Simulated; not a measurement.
The gradient vanishes at this geometry of NbCl5 (point group C4v).

```xyz
6

Nb     0.1436    -0.0309    -0.0922
Cl     2.0097    -0.4346    -1.2882
Cl     0.3960    -0.8280     2.1234
Cl    -1.4737     1.0609    -1.4334
Cl    -1.3584    -1.8533    -0.2696
Cl     0.2829     2.0860     0.9599
```
Charge 0, spin multiplicity 3.

Question: A frequency calculation with PBE/def2-TZVP with def2 ECPs, unrestricted follows. What does it show?

Answer: Minimum. Vibrational wavenumbers (cm⁻¹): 52, 59, 59, 109, 109, 114 (the lowest ones). At this level the state lies 55.1 kcal/mol above the end found at multiplicity 1. At this point <S²> = 2.00. Spin–orbit coupling is left out, which matters for heavy atoms.
